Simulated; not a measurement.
Pu32+, configuration [Kr] 4d10 4f14 5s2.

All-electron calculation, non-relativistic Kohn-Sham, LB94 model potential, spin-polarised, spherical densities, point nucleus; relativity is left out, which matters for an element this heavy. Program: a radial shooting solver on a logarithmic mesh with Libxc functionals.

Energy parts (eV):
part                   energy
kinetic             723360.38
electron-nucleus  -1654657.85
Hartree             219982.75
(The LB94 potential has no energy functional, so no total or exchange-correlation energy is given.)

Orbitals (lengths in bohr, moments of r in powers of bohr; r(max) is where P^2 peaks; r(90%) holds 90 % of the orbital's charge):
1s: occ. 2; eigenvalue (eV) -106256.9; r(max) 0.01068; r(90%) 0.0285
2s: occ. 2; eigenvalue (eV) -19313.07; r(max) 0.05771; r(90%) 0.103
2p: occ. 6; eigenvalue (eV) -18741.43; r(max) 0.04463; r(90%) 0.0912
3s: occ. 2; eigenvalue (eV) -5597.092; r(max) 0.1556; r(90%) 0.242
3p: occ. 6; eigenvalue (eV) -5314.150; r(max) 0.1457; r(90%) 0.234
3d: occ. 10; eigenvalue (eV) -4784.817; r(max) 0.1133; r(90%) 0.210
4s: occ. 2; eigenvalue (eV) -2089.374; r(max) 0.3373; r(90%) 0.499
4p: occ. 6; eigenvalue (eV) -1956.797; r(max) 0.3334; r(90%) 0.502
4d: occ. 10; eigenvalue (eV) -1709.515; r(max) 0.3197; r(90%) 0.504
4f: occ. 14; eigenvalue (eV) -1367.218; r(max) 0.2672; r(90%) 0.494
5s: occ. 2; eigenvalue (eV) -1068.051; r(max) 0.6492; r(90%) 0.901

The highest occupied level is 5s at -1068.1 eV. For comparison, the ionisation energy in NIST's Atomic Spectra Database is 1180 eV (theoretical). In exact Kohn-Sham theory the highest level is minus the ionisation energy; the functional's error, spin-orbit coupling or QED terms that a run lacks, the filling of open shells and the uncertainty of a tabulated value can all part the two.

Run time: the run behind this took 0.38 s on one thread (processor not recorded).
